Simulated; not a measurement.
Gas-phase electronic energies from the program, PBE0-D4/def2-TZVP geometries. CBS: MP2 limit from def2 TZ/QZ plus the TZ coupled-cluster correction, frozen cores. This one scheme is used for every species. DFT in def2-TZVPP. Each species was taken in one conformer, which may not be the lowest.

Reaction (ligand exchange at the Al–C bond): `C#CO[CH2][AlH][OH]` + `N[SiH3]` → `[OH][AlH][NH][SiH3]` + `C#COC`

```
  level  ΔE (kJ/mol)
PBE0-D4        -84.9
  BHLYP       -108.8
```

Question: What does CCSD(T)/CBS give? (Best estimate.)

Answer: Computed: -94.4 kJ/mol. The listed levels differ from it by 9.5, -14.4 kJ/mol.

Largest T1 diagnostic among the species: 0.014.

In def2-TZVPP, CCSD(T) changes the Hartree–Fock value by +25.9 kJ/mol (the triples alone add +6.0 kJ/mol) and MP2 changes it by +23.7 kJ/mol. The D4 term adds +3.9 kJ/mol with B3LYP and +2.0 kJ/mol with PBE0; it sums over pairs of atoms, weighted by their polarisabilities, and B3LYP, whose exchange is more repulsive, gets the larger term.

B3LYP here is the variant with VWN-RPA as its local correlation; programs differ in this.

CCSD(T)/CBS has its own doubt, a few kJ/mol and more with outer-core shells, so smaller differences from it don't rank the levels.

Wall times of runs on species here (7 to 11 atoms): PBE0-D4/def2-TZVPP single point (4 runs), 0.6 to 3.8 s each; PBE0-D4/def2-TZVP vibrational analysis (3 runs), 15 s to 2.5 min each. They ran on 2 to 4 threads of Arm Neoverse V2 or Intel Xeon at 2.6 GHz (where recorded). Some hosts were shared with other jobs. The program was a development build.
